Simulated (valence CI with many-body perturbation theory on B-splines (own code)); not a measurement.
## Level structure of Cf65+

Level of theory: valence CI with perturbative core correlation (CI+MBPT): five valence electrons over a frozen Dirac-Fock core [Ar] 3d10, a basis of 11 s, 11 p, 10 d, 8 f, 5 g, 2 h functions for each j, with the one-electron correlation potential Σ1, the two-electron term Σ2, the three-electron term Σ3, Breit, model QED; selected CI, second order for the rest, scaled by the run's own slope (own B-spline code, finite nucleus).

No measured spectrum was set against this ion. As an estimate, large intervals hold to a few tenths of a per cent, small ones and those within an open d or f shell to about a per cent. Among the levels kept, up to 2100 cm⁻¹ of a level comes from second order outside the variational space, and about a tenth of that is noise between levels of different J, which matters for small intervals.

Levels 91 to 135 of 163, with energies above the lowest level, (4s^2 4p1/2^2 4p3/2) J=3/2. "Leading %" is the weight of the configuration and term that name the level; weights of strongly mixed levels are sums over their largest components and can fall short. In the jj column 3d3/2^4 stands for four electrons in 3d with j = 3/2. Lifetimes count E1, E2, E3, M1 and M2 decay at the calculated energies, and are blank where another channel may lead or the interval is too uncertain; long ones can be off by a factor of two.

| No. | Configuration | Term | J | E (× 10³ cm⁻¹) | Leading % | Lifetime | Leading jj |
| --- | --- | --- | --- | --- | --- | --- | --- |
| 91 | 4s 4p2 4d2 | 2G | 7/2 | 9601.4 | 18 | 996 fs | 4s 4p1/2^2 4d3/2 4d5/2 (80 %) |
| 92 | 4s 4p2 4d2 | 2F | 5/2 | 9627.0 | 25 | 888 fs | 4s 4p1/2^2 4d3/2 4d5/2 (92 %) |
| 93 | 4s 4p2 4d2 | 2P | 3/2 | 9644.8 | 12 | 1.03 ps | 4s 4p1/2^2 4d3/2 4d5/2 (76 %) |
| 94 | 4s2 4p2 4d | 2F | 7/2 | 9668.6 | 50 | 41.2 ps | 4s^2 4p3/2^2 4d5/2 (98 %) |
| 95 | 4s2 4p2 4d | 4F | 9/2 | 9679.7 | 64 | 172 ps | 4s^2 4p3/2^2 4d5/2 (99 %) |
| 96 | 4s 4p2 4d2 | 2P | 1/2 | 9700.7 | 34 | 851 fs | 4s 4p1/2^2 4d3/2 4d5/2 (96 %) |
| 97 | 4s 4p3 4f | 4F | 7/2 | 9701.7 | 25 | 653 fs | 4s 4p1/2^2 4p3/2 4f5/2 (85 %) |
| 98 | 4s 4p3 4f | 4F | 5/2 | 9706.9 | 27 | 687 fs | 4s 4p1/2^2 4p3/2 4f5/2 (89 %) |
| 99 | 4s 4p3 4f | 4D | 1/2 | 9733.9 | 57 | 900 fs | 4s 4p1/2^2 4p3/2 4f5/2 (98 %) |
| 100 | 4s 4p3 4f | 4D | 3/2 | 9735.5 | 28 | 763 fs | 4s 4p1/2^2 4p3/2 4f5/2 (79 %) |
| 101 | 4s2 4p2 4d | 2P | 1/2 | 9741.3 | 59 | 2.05 ps | 4s^2 4p3/2^2 4d5/2 (96 %) |
| 102 | 4s 4p3 4f | 4G | 9/2 | 9787.8 | 20 | 581 fs | 4s 4p1/2^2 4p3/2 4f5/2 (62 %) |
| 103 | 4s2 4p2 4d | 2D | 5/2 | 9839.2 | 74 | 153 ps | 4s^2 4p3/2^2 4d5/2 (99 %) |
| 104 | 4s 4p3 4f | 2F | 5/2 | 9858.4 | 32 | 209 fs | 4s 4p1/2^2 4p3/2 4f5/2 (82 %) |
| 105 | 4s 4p3 4f | 4F | 3/2 | 9913.0 | 25 | 211 fs | 4s 4p1/2^2 4p3/2 4f5/2 (78 %) |
| 106 | 4s 4p3 4f | 4G | 11/2 | 9913.7 | 51 | 1.77 ps | 4s 4p1/2^2 4p3/2 4f7/2 (98 %) |
| 107 | 4s 4p3 4f | 2F | 7/2 | 9915.5 | 27 | 375 fs | 4s 4p1/2^2 4p3/2 4f7/2 (47 %) |
| 108 | 4s2 4p2 4d | 2P | 3/2 | 9929.2 | 39 | 404 fs | 4s^2 4p3/2^2 4d5/2 (84 %) |
| 109 | 4p5 | 2P° | 3/2 | 9939.0 | 78 | 116 fs | 4p1/2^2 4p3/2^3 (78 %) |
| 110 | 4s 4p3 4f | 4F | 9/2 | 9953.1 | 37 | 1.37 ps | 4s 4p1/2^2 4p3/2 4f7/2 (75 %) |
| 111 | 4s 4p3 4f | 4F | 7/2 | 9964.5 | 21 | 371 fs | 4s 4p1/2^2 4p3/2 4f7/2 (52 %) |
| 112 | 4s2 4p2 4d | 2D | 5/2 | 9972.1 | 46 | 376 fs | 4s^2 4p3/2^2 4d5/2 (90 %) |
| 113 | 4s 4p3 4f | 2F | 5/2 | 9996.9 | 30 | 840 fs | 4s 4p1/2^2 4p3/2 4f7/2 (81 %) |
| 114 | 4s 4p3 4f | 2D | 3/2 | 10060 | 44 | 1.52 ps | 4s 4p1/2^2 4p3/2 4f7/2 (91 %) |
| 115 | 4s 4p3 4f | 2F | 7/2 | 10106 | 33 | 242 fs | 4s 4p1/2^2 4p3/2 4f7/2 (83 %) |
| 116 | 4s 4p3 4f | 2G | 9/2 | 10115 | 35 | 221 fs | 4s 4p1/2^2 4p3/2 4f7/2 (92 %) |
| 117 | 4s 4p3 4f | 2D | 5/2 | 10155 | 30 | 215 fs | 4s 4p1/2^2 4p3/2 4f7/2 (88 %) |
| 118 | 4s 4p3 4d | 6D° | 1/2 | 10159 | 47 | 475 fs | 4s 4p1/2 4p3/2^2 4d3/2 (98 %) |
| 119 | 4s 4p3 4d | 6D° | 3/2 | 10161 | 35 | 285 fs | 4s 4p1/2 4p3/2^2 4d3/2 (89 %) |
| 120 | 4s 4p3 4d | 4F° | 5/2 | 10179 | 37 | 527 fs | 4s 4p1/2 4p3/2^2 4d3/2 (97 %) |
| 121 | 4s2 4p 4d 4f | 4I | 9/2 | 10214 | 58 | 12.4 ps | 4s^2 4p1/2 4d3/2 4f5/2 (99 %) |
| 122 | 4s 4p3 4d | 4G° | 7/2 | 10250 | 35 | 374 fs | 4s 4p1/2 4p3/2^2 4d3/2 (97 %) |
| 123 | 4s2 4p 4d 4f | 4G | 5/2 | 10316 | 42 | 471 fs | 4s^2 4p1/2 4d3/2 4f5/2 (97 %) |
| 124 | 4s 4p3 4d | 2G° | 9/2 | 10335 | 45 | 428 fs | 4s 4p1/2 4p3/2^2 4d3/2 (98 %) |
| 125 | 4s 4p2 4d2 | 4F | 9/2 | 10343 | 29 | 431 fs | 4s 4p1/2^2 4d5/2^2 (86 %) |
| 126 | 4s2 4p 4d 4f | 4H | 7/2 | 10344 | 50 | 834 fs | 4s^2 4p1/2 4d3/2 4f5/2 (98 %) |
| 127 | 4s 4p3 4d | 4F° | 3/2 | 10370 | 55 | 174 fs | 4s 4p1/2 4p3/2^2 4d3/2 (95 %) |
| 128 | 4s2 4p 4d 4f | 2D | 3/2 | 10376 | 39 | 650 fs | 4s^2 4p1/2 4d3/2 4f5/2 (97 %) |
| 129 | 4s 4p2 4d2 | 2D | 5/2 | 10396 | 21 | 455 fs | 4s 4p1/2^2 4d5/2^2 (90 %) |
| 130 | 4s 4p3 4d | 4P° | 5/2 | 10433 | 26 | 91.7 fs | 4s 4p1/2 4p3/2^2 4d3/2 (96 %) |
| 131 | 4s 4p3 4d | 4D° | 7/2 | 10445 | 29 | 101 fs | 4s 4p1/2 4p3/2^2 4d3/2 (92 %) |
| 132 | 4s 4p3 4d | 4D° | 1/2 | 10451 | 66 | 118 fs | 4s 4p1/2 4p3/2^2 4d3/2 (92 %) |
| 133 | 4s 4p3 4d | 4P° | 3/2 | 10461 | 32 | 77.5 fs | 4s 4p1/2 4p3/2^2 4d3/2 (96 %) |
| 134 | 4s 4p2 4d2 | 2D | 3/2 | 10473 | 25 | 464 fs | 4s 4p1/2^2 4d5/2^2 (93 %) |
| 135 | 4s 4p2 4d2 | 2F | 7/2 | 10478 | 22 | 360 fs | 4s 4p1/2^2 4d5/2^2 (85 %) |

Where two levels of one J and parity lie close, their mixing, g and order are uncertain.

Time and hardware: a run of the calculation behind this took 4.5 min on one thread of Arm Neoverse V2. The host was shared with other jobs, which can slow a run.
